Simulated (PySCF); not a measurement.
Field gradients from PBE0/pcSseg-1 densities (PySCF, non-relativistic) at GFN2-xTB geometries, isolated species, one conformer each; χzz is the principal value of largest magnitude, with Q(14N) = 0.02044 b, Q(35Cl) = −0.0817 b. GFN2-xTB bond lengths can be off by several hundredths of an ångström, more for odd bonds, and the gradients follow them. These gradients aren't converged with respect to the basis.

Question: Rank these 14N sites by the size of the quadrupole coupling, smallest first.
A. N7 (pyrrole-type nitrogen) in `[CH2:1]=[CH:2][c:3]1[n:4][cH:5][n:6][n:7]1[SiH:8]([CH3:9])[CH3:10]`
B. N5 (pyridine-type nitrogen) in `[CH2:1]=[CH:2][CH2:3][n:4]1[n:5][c:6]([CH3:7])[c:8]([SiH3:9])[n:10]1`
C. The amide nitrogen of `CO[SiH](NC=O)OC`
D. N5 (pyridine-type nitrogen) in `[CH2:1]=[CH:2][c:3]1[cH:4][n:5][n:6]([SiH:7]([CH3:8])[CH3:9])[n:10]1`
E. The imine nitrogen of `C/N=C\C=C/F`
F. N10 (pyridine-type nitrogen) in `[CH3:1][Si:2]([CH3:3])([CH3:4])[c:5]1[cH:6][n:7][cH:8][n:9][n:10]1`

Answer: A (2.647 MHz), C (2.976 MHz), B (4.843 MHz), D (5.286 MHz), E (5.528 MHz), F (6.649 MHz).

Question: Rank these 35Cl sites by the size of the quadrupole coupling, smallest first.
A. The alkyl chlorine of `C=CC#CCCl`
B. The vinyl chlorine of `CC1=CC/1=C/Cl`
C. The alkyl chlorine of `C#C/C=C\CCl`

Answer: B (74.35 MHz), C (77.74 MHz), A (81.26 MHz).

All sites together:

```
nucleus                                                                                                 site  Vzz (au)     η  χzz (MHz)
    14N  N5 (pyridine-type nitrogen) in [CH2:1]=[CH:2][c:3]1[cH:4][n:5][n:6]([SiH:7]([CH3:8])[CH3:9])[n:10]1    -1.101  0.28     -5.286
    14N  N5 (pyridine-type nitrogen) in [CH2:1]=[CH:2][CH2:3][n:4]1[n:5][c:6]([CH3:7])[c:8]([SiH3:9])[n:10]1    -1.008  0.46     -4.843
    14N     N7 (pyrrole-type nitrogen) in [CH2:1]=[CH:2][c:3]1[n:4][cH:5][n:6][n:7]1[SiH:8]([CH3:9])[CH3:10]     0.551  0.67      2.647
    14N   N10 (pyridine-type nitrogen) in [CH3:1][Si:2]([CH3:3])([CH3:4])[c:5]1[cH:6][n:7][cH:8][n:9][n:10]1    -1.384  0.29     -6.649
    14N                                                                    the imine nitrogen of C/N=C\C=C/F    -1.151  0.29     -5.528
    14N                                                                the amide nitrogen of CO[SiH](NC=O)OC    -0.620  0.62     -2.976
   35Cl                                                                      the alkyl chlorine of C=CC#CCCl     4.233  0.02     -81.26
   35Cl                                                                  the vinyl chlorine of CC1=CC/1=C/Cl     3.873  0.02     -74.35
   35Cl                                                                    the alkyl chlorine of C#C/C=C\CCl     4.050  0.04     -77.74
```

Cost: 9 timed runs behind this (PBE0/pcSseg-1 NMR shielding; inputs of 11 to 21 atoms) took 20 s to 2.4 min of wall time each (median 55 s), on one thread of various Arm Neoverse and Intel Xeon processors (where recorded). Some hosts were shared, so the times are rough.
